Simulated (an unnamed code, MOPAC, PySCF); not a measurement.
Isomers of CH5BN2. Isolated molecules, 0 K electronic values unless said otherwise. One relaxed conformer stands for each flexible species; it need not be the lowest. Strings in code marks are SMILES.

Quantity: vertical ionisation energy (energy after one electron is removed minus that of the parent at the parent's geometry), in eV.

Level 1: PBE-D3(BJ)/def2-TZVP // B3LYP-D3(BJ)/def2-TZVP (PySCF)
Level 2: PBE/6-31G* // B3LYP-D3(BJ)/def2-TZVP (PySCF)
Level 3: minus the HOMO energy of AM1 // B3LYP-D3(BJ)/def2-TZVP (MOPAC)
Level 4: HF/cc-pVTZ // B3LYP-D3(BJ)/def2-TZVP (unnamed code)

```json
[
 {"species": "`[H]/N=B/NC` (C–N–B–N torsion 81°)", "level 1": "8.82", "level 2": "8.51", "level 3": "9.37", "level 4": "7.99"},
 {"species": "`B=C(N)N` (N–C–N–H torsion -64°, N–C–N–H torsion -64°)", "level 1": "7.11", "level 2": "6.83", "level 3": "7.39", "level 4": "6.26"},
 {"species": "`B=NCN` (B–N–C–N torsion -12°, N–C–N–H torsion -177°)", "level 1": "8.97", "level 2": "8.74", "level 3": "9.68", "level 4": "8.25"}
]
```
